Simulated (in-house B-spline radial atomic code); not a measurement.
Ionising Th⁶⁺ with different functionals

Computed with an all-electron radial atomic-structure program (B-spline basis): scalar-relativistic (spin-free X2C) Hamiltonian, Fermi nucleus of rms radius 5.7848 fm, spin-polarised at highest spin, spherical fractional occupations for the functionals, the average over the highest-spin determinants for Hartree-Fock. The ionisation energy is the difference of two self-consistent energies, [Xe] 4f14 5d10 6s2 6p4 → [Xe] 4f14 5d10 6s2 6p3, without Breit or QED terms; ε is the level of the shell that loses the electron (its least bound occupied spin orbital). There is no spin-orbit coupling in this Hamiltonian.

Hybrids are left out here: with spherical fractional occupations of an open shell their exact exchange keeps a self-interaction that integer-occupation calculations don't have.

```json
{"method": "Hartree-Fock", "rung": "Hartree-Fock", "ΔSCF (eV)": "?", "-ε(6p) (eV)": "?"}
{"method": "LDA VWN5", "rung": "LDA", "ΔSCF (eV)": "85.29", "-ε(6p) (eV)": "79.20"}
{"method": "LDA PW92", "rung": "LDA", "ΔSCF (eV)": "85.29", "-ε(6p) (eV)": "79.20"}
{"method": "LDA exchange-only", "rung": "LDA", "ΔSCF (eV)": "83.24", "-ε(6p) (eV)": "77.30"}
{"method": "PBE", "rung": "GGA", "ΔSCF (eV)": "84.66", "-ε(6p) (eV)": "78.64"}
{"method": "PBEsol", "rung": "GGA", "ΔSCF (eV)": "84.71", "-ε(6p) (eV)": "78.73"}
{"method": "BLYP", "rung": "GGA", "ΔSCF (eV)": "?", "-ε(6p) (eV)": "?"}
{"method": "RPBE", "rung": "GGA", "ΔSCF (eV)": "84.44", "-ε(6p) (eV)": "78.48"}
{"method": "PW91", "rung": "GGA", "ΔSCF (eV)": "84.79", "-ε(6p) (eV)": "78.77"}
{"method": "BP86", "rung": "GGA", "ΔSCF (eV)": "84.88", "-ε(6p) (eV)": "78.86"}
{"method": "AM05", "rung": "GGA", "ΔSCF (eV)": "84.70", "-ε(6p) (eV)": "78.74"}
{"method": "OLYP", "rung": "GGA", "ΔSCF (eV)": "84.33", "-ε(6p) (eV)": "78.42"}
{"method": "TPSS", "rung": "meta-GGA", "ΔSCF (eV)": "84.44", "-ε(6p) (eV)": "78.55"}
{"method": "SCAN", "rung": "meta-GGA", "ΔSCF (eV)": "84.49", "-ε(6p) (eV)": "78.59"}
{"method": "r2SCAN", "rung": "meta-GGA", "ΔSCF (eV)": "84.03", "-ε(6p) (eV)": "78.44"}
{"method": "revTPSS", "rung": "meta-GGA", "ΔSCF (eV)": "84.37", "-ε(6p) (eV)": "78.51"}
```

(1) What does BLYP give?

(2) What does Hartree-Fock give?

(3) How do they compare with the NIST value?

## Answers

(1) ΔSCF 84.73 eV, and -ε(6p) = 78.60 eV.

(2) ΔSCF 83.08 eV, and -ε(6p) = 83.48 eV.

(3) NIST lists 82 eV ± 2 (tabulated theory, ground level to ground level). Errors run from +1.08 to +3.29 eV; all lie within about twice that uncertainty, so the table can't rank the methods. Hartree-Fock also lacks correlation.

Timing: 16 timed runs behind this needed 0.27 to 0.53 s of wall time each (median 0.3 s), on one thread (processor not recorded).
